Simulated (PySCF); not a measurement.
Nuclear repulsion and electron count by hand

System: F$_{3}$Ga, charge +1, doublet, geometry from GFN2-xTB (such geometries of metal compounds can be far from the true shape) (a state made from the parent by changing its charge; the spin is typed, not shown lowest). Level: B3LYP/STO-3G (PySCF). Sums are taken with unrounded values, so a last digit can differ.

Coordinates (Å):

```
atom         x         y         z
----  --------  --------  --------
Ga1   -0.00003  -0.01198   0.00514
F2    -1.55495  -0.93416   0.03901
F3     0.00413   1.65379  -0.70978
F4     1.55093  -0.67837   0.65306
```

Task: Work out the nuclear repulsion energy and the numbers of alpha and beta electrons.

Result: In atomic units each pair adds Z_i Z_j / r_ij, with r in bohr (1 bohr = 0.529177 Å).
| pair | r (Å) | r (bohr) | Z_i Z_j | term (Eh) |
|---|---|---|---|---|
| Ga1-F2 | 1.8081 | 3.4169 | 279 | 81.6537 |
| Ga1-F3 | 1.8127 | 3.4255 | 279 | 81.4473 |
| Ga1-F4 | 1.8081 | 3.4169 | 279 | 81.6537 |
| F2-F3 | 3.1127 | 5.8821 | 81 | 13.7705 |
| F2-F4 | 3.1763 | 6.0024 | 81 | 13.4947 |
| F3-F4 | 3.1127 | 5.8821 | 81 | 13.7705 |
The sum is 285.7904 Eh; PySCF gives 285.7904 Eh. The atomic numbers add up to 58, so at charge +1 there are 57 electrons; multiplicity 2 means 1 unpaired, so 29 alpha and 28 beta.
